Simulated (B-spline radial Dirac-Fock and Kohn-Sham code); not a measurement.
**Core and valence levels of Po**

System: the free polonium atom, [Xe] 4f14 5d10 6s2 6p4; nuclear rms radius 5.5628 fm (A = 209).

Model: Dirac-Fock (average of configuration) total-energy differences with a finite nucleus, the Breit interaction including its frequency dependence, and self-energy and vacuum-polarisation corrections. Program: a radial finite-basis atomic code. No correlation. Energies are counted from the vacuum level. Subshells whose hole state is unreliable or did not converge are left out.

All terms are in eV, carry their sign (relaxation lowers the binding energy) and add up to the binding energy; ⟨r⟩ is the mean radius of the orbital in the initial state.

| subshell | −ε (Koopmans) | relaxation | Gaunt | retardation | self-energy | vacuum polarisation | binding energy | ⟨r⟩ (bohr) |
| --- | --- | --- | --- | --- | --- | --- | --- | --- |
| K | 93736.8 | -98.30 | -387.22 | 36.62 | -238.37 | 52.55 | 93102.1 | 0.016 |
| L1 | 17071.6 | -59.41 | -44.74 | 3.32 | -36.74 | 7.70 | 16941.8 | 0.065 |
| L2 | 16379.8 | -64.62 | -76.34 | 7.77 | -1.74 | 0.61 | 16245.5 | 0.053 |
| L3 | 13919.9 | -60.07 | -50.38 | 11.39 | -3.13 | -0.25 | 13817.4 | 0.062 |
| M1 | 4217.3 | -33.83 | -8.36 | 0.57 | -8.57 | 1.76 | 4168.9 | 0.168 |
| M2 | 3906.1 | -35.18 | -14.57 | 1.25 | -0.59 | 0.15 | 3857.2 | 0.159 |
| M3 | 3346.6 | -32.68 | -9.19 | 2.21 | -0.79 | -0.08 | 3306.1 | 0.175 |
| M4 | 2844.1 | -36.01 | -6.39 | 0.59 | 0.60 | -0.08 | 2802.8 | 0.152 |
| M5 | 2727.0 | -35.15 | -4.37 | 0.65 | 0.29 | -0.08 | 2688.3 | 0.157 |
| N1 | 1021.4 | -15.37 | -1.72 | 0.11 | -2.17 | 0.45 | 1002.7 | 0.370 |
| N2 | 884.6 | -15.40 | -3.13 | 0.26 | -0.10 | 0.03 | 866.2 | 0.371 |
| N3 | 743.9 | -14.01 | -1.74 | 0.49 | -0.15 | -0.03 | 728.5 | 0.404 |
| N4 | 521.6 | -14.02 | -0.86 | 0.06 | 0.17 | -0.03 | 506.9 | 0.407 |
| N5 | 495.1 | -13.59 | -0.40 | 0.08 | 0.10 | -0.02 | 481.2 | 0.418 |
| N6 | 204.2 | -13.78 | 0.26 | -0.09 | 0.14 | -0.02 | 190.8 | 0.425 |
| N7 | 198.1 | -13.55 | 0.45 | -0.08 | 0.12 | -0.02 | 185.0 | 0.431 |
| O1 | 197.1 | -5.56 | -0.25 | 0.01 | -0.45 | 0.09 | 191.0 | 0.818 |
| O2 | 146.8 | -5.21 | -0.48 | 0.03 | 0.01 | 0.00 | 141.1 | 0.868 |
| O4 | 44.84 | -3.75 | 0.00 | -0.01 | 0.05 | -0.01 | 41.12 | 1.147 |
| O5 | 41.15 | -3.56 | 0.06 | -0.01 | 0.04 | -0.01 | 37.68 | 1.186 |
| P1 | 22.04 | -0.94 | -0.01 | 0.00 | -0.06 | 0.01 | 21.03 | 2.119 |
| P2,3 | 9.14 | -0.55 | -0.01 | 0.00 | 0.01 | 0.00 | 8.58 | 2.939 |

For the deepest level, K (1s), the Breit terms make up -0.377 % of the binding energy, QED -0.200 % and orbital relaxation -0.106 %.

Spin-orbit splittings: 2p 2428.1 eV, 3p 551.0 eV, 3d 114.5 eV, 4p 137.7 eV, 4d 25.68 eV, 4f 5.76 eV, 5d 3.44 eV.

Going to the tabulated ground configuration of the next ion removes an electron from P2,3 (6p), computed at 8.58 eV. NIST lists 8.41807 eV as the ionisation energy of this species (measured), -0.16 eV from the computed value. Where a p, d or f shell is open in either ion the computed value averages over both j values and all terms, while the table refers to the lowest levels; that difference holds spin-orbit splitting (largest in heavy or highly charged ions), term energies where several electrons share open shells, and correlation, and it can reach 10 % or more.
